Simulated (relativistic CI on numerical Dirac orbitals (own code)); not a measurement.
**Sensitivity of the levels of Ds26+ to α and to the nuclear radius**

Calculated at this level of theory: Dirac-Coulomb-Breit CI, orbitals from a KLI potential per configuration, derivatives by finite differences, unscaled Slater integrals, QED left out (own radial code, finite nucleus).

Configurations in the expansion (outside the closed core [Xe] 4f14 5d10): 5f4 6s2, 5f6, 5f5 6s, 5f3 6s2 7s, 5f2 6s2 7s2. The list is cut by size and lacks configurations that can hold low levels.

With x = (α/α₀)² − 1 an excitation energy changes as ω = ω₀ + qx; K = 2q/ω₀ is the relative enhancement. Terms are leading LS components, so labels can repeat. The field-shift factor is F = δν/δ⟨r²⟩ for the transition from the lowest level.

Lowest level 5f4 6s2 5I_4.

| Level | ω₀ (cm⁻¹) | q (cm⁻¹) | F (GHz/fm²) |
| --- | --- | --- | --- |
| 5f4 6s2 3F_2 | 23208.8 | -2877 | -8.17 |
| 5f5 6s 5G°_2 | 24974.3 | 1.312e+06 | -8490 |
| 5f5 6s 5G°_3 | 35370.5 | 1.317e+06 | -8520 |
| 5f4 6s2 5I_5 | 41571.1 | 45500 | 23.5 |
| 5f4 6s2 5I_4 | 56545.1 | 39480 | 22.6 |
| 5f4 6s2 5F_1 | 59549.3 | 42140 | 28.4 |
| 5f4 6s2 5I_6 | 60141.0 | 49560 | 31.6 |
| 5f4 6s2 3P_0 | 61301.9 | 768500 | -3950 |
| 5f5 6s 7H°_4 | 65480.1 | 1.355e+06 | -8450 |
| 5f4 6s2 3K_7 | 66026.8 | 43560 | 38.6 |
| 5f4 6s2 3G_3 | 66468.7 | 46040 | 5.39 |
| 5f5 6s 7H°_3 | 67106.7 | 1.35e+06 | -8470 |
| 5f4 6s2 5G_2 | 67764.8 | 43570 | 17.9 |

At this charge transitions that keep the count of f electrons are usually good to a few per cent. Terms inside the open d or f shell come out 10 to 20 % too wide with unscaled integrals. Levels that differ in their count of f electrons can be misplaced by several ten thousand cm⁻¹, since the correlation energy of f electrons is missing or only estimated; rates across such gaps can be off by orders of magnitude.

Task: Which transition from the lowest level has the largest |K|?

Result: 5f5 6s 5G°_2 at 24974.3 cm⁻¹, K = 105.
